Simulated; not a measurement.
Harmonic frequencies (cm⁻¹) at PBE0-D4/def2-TZVP from the program: 101, 104, 122, 179, 200, 381, 456, 481, 524, 627, 671, 790, 813, 862, 888, 932, 937, 1086, 2203, 2214, 2226, 2229, 2398, 2410.

Each molecule was computed in one conformer, which needn't be the lowest.

Task: Which molecule is it?
A. `F[SiH]([SiH3])P`
B. `OB[CH2][AlH2]`
C. `N#CC(O)(F)[SiH3]`
D. `F[SiH2]P[SiH3]`

Result: A.

Wall times of runs on species here: PBE0-D4/def2-TZVP vibrational analysis (4 runs), 2.6 to 3.6 min each. They ran on 2 to 4 threads of various Arm Neoverse and Intel Xeon processors. Shared hosts; development build.
